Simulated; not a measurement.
Program: an electronic-structure code. Geometries: PBE0-D4/def2-TZVP. ΔE: electronic, gas phase. CBS: MP2 limit from def2 TZ/QZ plus the TZ coupled-cluster correction, frozen cores. This one scheme is used for every species. DFT in def2-TZVPP. B3LYP here is the variant with VWN-RPA as its local correlation; programs differ in this. One conformer a species, not always the lowest.

Consider the ligand exchange at the Si–F bond: `NCC[SiH2]F` + NH₃ → `NCC[SiH2]N` + H–F.

CCSD(T)/CBS gives +89.8 kJ/mol.

Another level gave +94.0 kJ/mol. Which?
A. MP2/def2-TZVPP
B. HF/def2-TZVPP
C. B3LYP/def2-TZVPP
D. B3LYP-D4/def2-TZVPP

D. B3LYP-D4 94.0, MP2/def2-TZVPP 88.4, HF/def2-TZVPP 105.9, B3LYP 100.1 kJ/mol.

Largest T1 diagnostic among the species: 0.010.

The D4 term adds −6.1 kJ/mol with B3LYP and −3.5 kJ/mol with PBE0; it sums over pairs of atoms, weighted by their polarisabilities, and B3LYP, whose exchange is more repulsive, gets the larger term. In def2-TZVPP, CCSD(T) changes the Hartree–Fock value by −15.2 kJ/mol (the triples alone add −2.0 kJ/mol) and MP2 changes it by −17.5 kJ/mol.

CCSD(T)/CBS has its own doubt, a few kJ/mol and more with outer-core shells, so smaller differences from it don't rank the levels.

Wall times of runs on species here (2 to 15 atoms): PBE0-D4/def2-TZVPP single point (4 runs), 0.15 to 4 s each; CCSD(T)/def2-TZVPP single point (4 runs), 0.25 s to 18 min each. They ran on 2 to 4 threads of various AMD EPYC and Arm Neoverse processors (where recorded). Some hosts were shared, and the program was a development build.
